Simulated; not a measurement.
Np55+, configuration [Kr] 4d2. All-electron calculation, scalar-relativistic Kohn-Sham, PBE, spin-polarised, spherical densities, finite nucleus; open shells are filled with parallel spins first (spin-orbit coupling, left out, can overturn this in heavy ions); Fermi nuclear charge, rms radius 5.7436 fm. Program: a radial shooting solver on a logarithmic mesh with Libxc functionals.

Unscreened Slater integrals over Kohn-Sham orbitals (cm^-1). They are taken over the spin-up orbitals. Empty in this configuration: 5s.

F0(4d,4d): 656810
F2(4d,4d): 333440
F4(4d,4d): 227650
F0(4d,4p): 652440
F2(4d,4p): 332300
G1(4d,4p): 410440
G3(4d,4p): 264070
F0(4d,4s): 667580
G2(4d,4s): 331580
F0(4d,3d): 837600
F2(4d,3d): 255660
F4(4d,3d): 130020
G0(4d,3d): 80281
G2(4d,3d): 104180
G4(4d,3d): 82679
F0(4d,5s): 471080
G2(4d,5s): 54866
F0(4p,4p): 650350
F2(4p,4p): 336830
F0(4p,4s): 664790
G1(4p,4s): 444280
F0(4p,3d): 822230
F2(4p,3d): 241060
G1(4p,3d): 77672
G3(4p,3d): 79155
F0(4p,5s): 470050
G1(4p,5s): 49840
F0(4s,4s): 681030
F0(4s,3d): 849810
G2(4s,3d): 83911
F0(4s,5s): 475050
G0(4s,5s): 36837
F0(3d,3d): 1485500
F2(3d,3d): 761760
F4(3d,3d): 491290
F0(3d,5s): 538560
G2(3d,5s): 28652
F0(5s,5s): 399370

Derived for the open shells (J is the average intra-shell exchange parameter used in DFT+U). 4d: Racah B = F2/49 - 5 F4/441 = 4224 cm^-1, C = 35 F4/441 = 18070 cm^-1, C/B = 4.28, F4/F2 = 0.683, J = (F2 + F4)/14 = 40080 cm^-1.

Cost: the calculation behind this needed 0.17 s of wall time on one thread (processor not recorded).
